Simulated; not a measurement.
Cost and result for the atomization energy of C3H7BS (12 atoms, 13 bonds).

| atom | x (Å) | y (Å) | z (Å) |
| --- | --- | --- | --- |
| B1 | -1.5710 | -0.0025 | -0.0494 |
| C2 | -0.0178 | 0.1218 | -0.0323 |
| C3 | 0.9412 | 0.0971 | -1.1732 |
| C4 | 0.4371 | 0.1015 | 1.3638 |
| S5 | -0.4079 | -1.4485 | 0.8866 |
| H6 | -2.2064 | 0.5515 | 0.8027 |
| H7 | -2.0957 | -0.4135 | -1.0454 |
| H8 | 1.1523 | 1.1308 | -1.4669 |
| H9 | 1.8885 | -0.3823 | -0.9141 |
| H10 | 0.5061 | -0.4083 | -2.0356 |
| H11 | -0.1250 | 0.6682 | 2.0994 |
| H12 | 1.4987 | -0.0159 | 1.5644 |

Charge 0, multiplicity 1. The bonds changed during the relaxation, so this is another structure than the one it started from. Geometry: relaxed with PBE0-D4/def2-TZVP. Program: an electronic-structure code. All runs use 4 threads of a server CPU on a shared host. Times are those of one run each, without the atoms' runs, and a repeat can differ threefold. Electronic energies, without spin–orbit coupling; frozen cores. CCSD(T)/CBS adds CCSD(T) − MP2 in def2-TZVPP to the MP2 limit, and its time is that of the two runs behind it. T1 = 0.012.

CCSD(T)/CBS is a level of theory with its own doubt, some kJ/mol a heavy atom from the limit and from the frozen cores, so smaller differences don't rank the functionals.

```tsv
level	functions	wall time
PBE-D4/def2-TZVPP (with forces)	264	3 s
BHLYP-D4/def2-TZVPP	264	3.3 s
PBE0-D4/def2-TZVPP	264	3.4 s
CAM-B3LYP-D4/def2-TZVPP	264	3.8 s
CCSD(T)/def2-SVP	109	5.5 s
r2SCANh-D4/def2-TZVPP	264	6 s
r2SCAN-D4/def2-TZVPP (with forces)	264	6 s
B2PLYP/def2-TZVPP	264	6.5 s
PBE-QIDH/def2-TZVPP	264	6.5 s
ωB97M-V/def2-TZVPP (with forces)	264	14 s
MP2/def2-QZVPP	508	27 s
CCSD(T)/def2-TZVPP	264	2.7 min
CCSD(T)/CBS(def2)	–	3.1 min
```

What atomization energy does each give, and how far from CCSD(T)/CBS? (An estimate is asked.)

The calculation gave: 
```
                             level  atomization (kJ/mol)  difference from CCSD(T)/CBS  per bond
   PBE-D4/def2-TZVPP (with forces)                4755.2                        134.6      10.4
               BHLYP-D4/def2-TZVPP                4513.9                       -106.7      -8.2
                PBE0-D4/def2-TZVPP                4690.6                         70.0       5.4
           CAM-B3LYP-D4/def2-TZVPP                4637.8                         17.2       1.3
                  CCSD(T)/def2-SVP                4420.5                       -200.1     -15.4
             r2SCANh-D4/def2-TZVPP                4649.3                         28.7       2.2
r2SCAN-D4/def2-TZVPP (with forces)                4670.6                         50.0       3.8
                 B2PLYP/def2-TZVPP                4585.3                        -35.3      -2.7
               PBE-QIDH/def2-TZVPP                4650.5                         29.9       2.3
  ωB97M-V/def2-TZVPP (with forces)                4656.9                         36.3       2.8
                    MP2/def2-QZVPP                4664.2                         43.6       3.4
                CCSD(T)/def2-TZVPP                4515.5                       -105.1      -8.1
                 CCSD(T)/CBS(def2)                4620.6                          0.0       0.0
```

At CCSD(T), def2-SVP lies −200.1 kJ/mol from the extrapolated value and def2-TZVPP −105.1 kJ/mol: correlation converges slowly with the basis, and small sets miss more of it in the bonded molecule than in its fragments. In def2-TZVPP, CCSD(T) changes the Hartree–Fock value by +1074.1 kJ/mol (the triples alone add +74.8 kJ/mol) and MP2 by +1161.3 kJ/mol; breaking electron pairs costs correlation energy, which Hartree–Fock lacks. From PBE to PBE0 (25 % exact exchange), in def2-TZVPP and without D4, the atomization energy moves by −60.2 kJ/mol: exact exchange takes away binding that semilocal exchange gives to molecules.
